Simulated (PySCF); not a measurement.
## Spin-orbit coupling and the fourth ionisation energy along group 4

Two-component X2C-1e calculated with PySCF 2.14: MP2 on generalised Hartree-Fock spinors (GMP2), with spin-orbit coupling off and on (screened by Boettger's factors); no Breit or QED terms. Values in eV; the references (NIST) lie between the lowest levels. Elements whose determinants are no pure J levels are left out.

```json
{"element": "Ti (x2c-QZVPPall-2c, [Ne] frozen)", "configurations": "[Ar] 3d1 → [Ar]", "spin-free": "42.934", "with spin-orbit": "42.967", "shift": "0.032", "reference": "43.267"}
{"element": "Zr (x2c-QZVPPall-2c, [Ar] 3d10 frozen)", "configurations": "[Kr] 4d1 → [Kr]", "spin-free": "34.038", "with spin-orbit": "34.145", "shift": "0.107", "reference": "34.418"}
{"element": "Hf (x2c-QZVPPall-2c, [Kr] 4d10 4f14 frozen)", "configurations": "[Xe] 4f14 5d1 → [Xe] 4f14", "spin-free": "32.559", "with spin-orbit": "32.894", "shift": "0.336", "reference": "33.37 ± 0.025 (s)"}
{"element": "Rf (dyall-v2z, [Xe] 4f14 5d10 5f14 frozen)", "configurations": "[Rn] 5f14 7s1 → [Rn] 5f14", "spin-free": "31.208", "with spin-orbit": "31.219", "shift": "0.011", "reference": "31.87 ± 0.04 (t)"}
```

The largest shift is at Hf, 0.336 eV, where spin-orbit coupling lowers the species with more electrons by more than the one with fewer (starting occupations 5d3/2^1 and closed).

What remains against the references is mostly the basis and correlation beyond MP2. References marked (s) are semi-empirical, (t) theoretical.
